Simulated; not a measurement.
C15H18Cl3CrO6⁻, that is Cr(3-Clacac)3 with one electron more. The state is a triplet with charge -1. Geometry PBE-D4/def2-SVP, that of the neutral quartet.

```
atom   x (Å)   y (Å)   z (Å)
 Cr1  -0.013  -0.024   0.004
  O2   1.438  -0.155   1.304
  C3   2.676  -0.403   1.099
  C4   3.560  -0.429   2.320
  C5   3.223  -0.646  -0.189
 Cl6   4.956  -0.951  -0.296
  C7   2.474  -0.675  -1.396
  C8   3.157  -0.953  -2.711
  O9   1.211  -0.475  -1.447
 H10   4.368   0.325   2.236
 H11   4.062  -1.413   2.420
 H12   2.944  -0.227   3.215
 H13   2.404  -0.937  -3.519
 H14   3.942  -0.196  -2.911
 H15   3.670  -1.936  -2.688
 O16  -1.255   0.417   1.445
 C17  -1.542   1.565   1.931
 C18  -2.530   1.576   3.070
 C19  -0.984   2.780   1.451
Cl20  -1.500   4.277   2.228
 C21  -0.045   2.879   0.390
 C22   0.472   4.225  -0.049
 O23   0.412   1.865  -0.244
 H24  -3.417   2.190   2.814
 H25  -2.080   2.039   3.972
 H26  -2.837   0.539   3.290
 H27   1.186   4.083  -0.879
 H28  -0.363   4.878  -0.374
 H29   0.967   4.750   0.793
 O30  -0.407  -1.919   0.251
 C31  -1.315  -2.628  -0.306
 C32  -1.377  -4.076   0.110
 C33  -2.230  -2.116  -1.265
Cl34  -3.409  -3.236  -1.947
 C35  -2.266  -0.768  -1.712
 C36  -3.277  -0.333  -2.742
 O37  -1.469   0.138  -1.285
 H38  -1.236  -4.742  -0.766
 H39  -2.373  -4.320   0.530
 H40  -0.591  -4.269   0.862
 H41  -3.139   0.743  -2.950
 H42  -3.159  -0.918  -3.677
 H43  -4.309  -0.522  -2.384
```

Single mean-field runs in def2-TZVP are fitted with def2-universal-jkfit. At PBE-D4/def2-TZVP, r2SCAN-D4/def2-TZVP, PBE0-D4/def2-TZVP the charge -1 triplet is spin-contaminated (final ⟨S²⟩ up to 2.64, 2.00 for a pure state). At PBE-D4/def2-TZVP, r2SCAN-D4/def2-TZVP, PBE0-D4/def2-TZVP the highest occupied level of the charge -1 triplet lies above zero (up to 0.53 eV). By energy differences its removal costs 1.39 eV (vertical, to the charge 0 quartet, at PBE-D4/def2-TZVP).

Q: Estimate the α-spin orbital energies around the gap (eV) with PBE-D4/def2-TZVP, r2SCAN-D4/def2-TZVP, PBE0-D4/def2-TZVP.

A: 
```tsv
orbital	PBE-D4/def2-TZVP	r2SCAN-D4/def2-TZVP	PBE0-D4/def2-TZVP
HOMO−5	-2.18	-2.49	-3.85
HOMO−4	-2.17	-2.48	-3.84
HOMO−3	-1.90	-2.10	-3.20
HOMO−2	-0.69	-1.44	-2.95
HOMO−1	-0.68	-1.33	-2.65
HOMO	-0.67	-1.31	-2.63
LUMO	1.47	1.68	2.39
LUMO+1	1.48	1.70	2.46
LUMO+2	1.55	1.71	2.47
LUMO+3	2.33	2.57	3.55
LUMO+4	2.33	2.58	3.76
LUMO+5	2.76	3.12	3.76
β HOMO	0.44	0.53	0.20
β LUMO	1.06	1.09	1.75
```

Wall-clock times with 43 atoms in the input: PBE-D4/def2-TZVP single point, 16 s; PBE0-D4/def2-TZVP single point, 19 s; r2SCAN-D4/def2-TZVP single point, 19 s. They ran on one NVIDIA H100 GPU, with 2 threads of AMD EPYC 7R13. Launch command: `dft run in.yaml --threads 2 --pin off --events-out ev --progress --plain --max-ram 32768MiB --backend cuda --devices 0, --max-vram 18GiB`. This isn't a like-for-like benchmark. The hosts and some GPUs were shared with other jobs. The program was a development build.
